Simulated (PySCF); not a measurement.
How do the members of this family differ from one of them?

PySCF, CAM-B3LYP/def2-SVPD, density fitting, gas phase; each molecule at its own PBE0-D3(BJ)/def2-SVP geometry, one conformer. Singlet excitations by full TDDFT with frozen cores and triplets by Tamm–Dancoff TDDFT. 

Reference: `[H][Ge]([H])([CH](C)C)[CH](C)C`, with HOMO energy -8.74 eV, LUMO energy 1.18 eV, lowest singlet excitation 7.18 eV, lowest triplet excitation 7.05 eV, mean polarisability 106.6 au and dipole moment 0.82 D.

Changes against it:

| molecule | Δ HOMO energy (eV) | Δ LUMO energy (eV) | Δ lowest singlet excitation (eV) | Δ lowest triplet excitation (eV) | Δ mean polarisability (au) | Δ dipole moment (D) |
| --- | --- | --- | --- | --- | --- | --- |
| [H][Ge]([H])([N]1CCCC1)[N]1CCCC1 | +1.64 | -0.06 | -1.80 | -1.81 | +29.3 | -0.01 |
| [H][Ge]([H])([NH]C(C)C)[NH]C(C)C | +0.90 | -0.02 | -1.10 | -1.23 | +14.3 | -0.63 |
| [H][Ge]([H])([N](C)CC)[N](C)CC | +1.40 | -0.03 | -1.38 | -1.35 | +15.8 | -0.73 |
| [H][Ge]([H])([c]1ccccc1)[c]1ccccc1 | +0.37 | -0.89 | -1.82 | -3.01 | +59.2 | -0.06 |

Rows whose labels were lost:

```json
{"row": "P", "Δ HOMO energy (eV)": "+1.62", "Δ LUMO energy (eV)": "-0.16", "Δ lowest singlet excitation (eV)": "-1.85", "Δ lowest triplet excitation (eV)": "-1.86", "Δ mean polarisability (au)": "-8.9", "Δ dipole moment (D)": "-0.10"}
{"row": "Q", "Δ HOMO energy (eV)": "-0.30", "Δ LUMO energy (eV)": "-0.23", "Δ lowest singlet excitation (eV)": "+0.06", "Δ lowest triplet excitation (eV)": "-0.27", "Δ mean polarisability (au)": "+27.4", "Δ dipole moment (D)": "+1.14"}
```

Question: Which row belongs to which of `[H][Ge]([H])([N](C)C)[N](C)C` and `[H][Ge]([H])([O]C(C)(C)C)[O]C(C)(C)C`?

Answer: P = `[H][Ge]([H])([N](C)C)[N](C)C` and Q = `[H][Ge]([H])([O]C(C)(C)C)[O]C(C)(C)C`. P and Q are told apart most clearly by the mean polarisability (-8.9 against +27.4 au).

Timing: 7 timed runs behind this (TDDFT CAM-B3LYP/def2-SVPD; inputs of 21 to 31 atoms) took 58 s to 6.7 min of wall time each (median 2.2 min), on 2 threads of various AMD EPYC and Intel Xeon processors. The hosts were shared with other jobs, which can slow a run.
